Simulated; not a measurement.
The numbers below are computed, except where a source is named.
Species: F4+. Configuration: [He] 2s2 2p1. Level of theory: Dirac Kohn-Sham, OLYP, spin-unpolarised, spherical densities, finite nucleus; open shells fill j = l - 1/2 first; Fermi nuclear charge, rms radius 2.8976 fm (a radial shooting solver on a logarithmic mesh with Libxc functionals).

Unscreened Slater integrals over Kohn-Sham orbitals (cm^-1). Large and small components are both included. Empty in this configuration: 2p3/2.

integral           value
F0(2p1/2,2p1/2)   258070
F0(2p1/2,2s1/2)   245330
G1(2p1/2,2s1/2)   147180
F0(2p1/2,1s1/2)   356330
G1(2p1/2,1s1/2)    50050
F0(2p1/2,2p3/2)   257900
G2(2p1/2,2p3/2)   121530
F0(2s1/2,2s1/2)   236870
F0(2s1/2,1s1/2)   332020
G0(2s1/2,1s1/2)    28454
F0(2s1/2,2p3/2)   245190
G1(2s1/2,2p3/2)   147200
F0(1s1/2,1s1/2)  1178400
F0(1s1/2,2p3/2)   355770
G1(1s1/2,2p3/2)    49935
F0(2p3/2,2p3/2)   257730
F2(2p3/2,2p3/2)   121530

The calculation behind this took 0.06 s of wall time on one thread (processor not recorded).
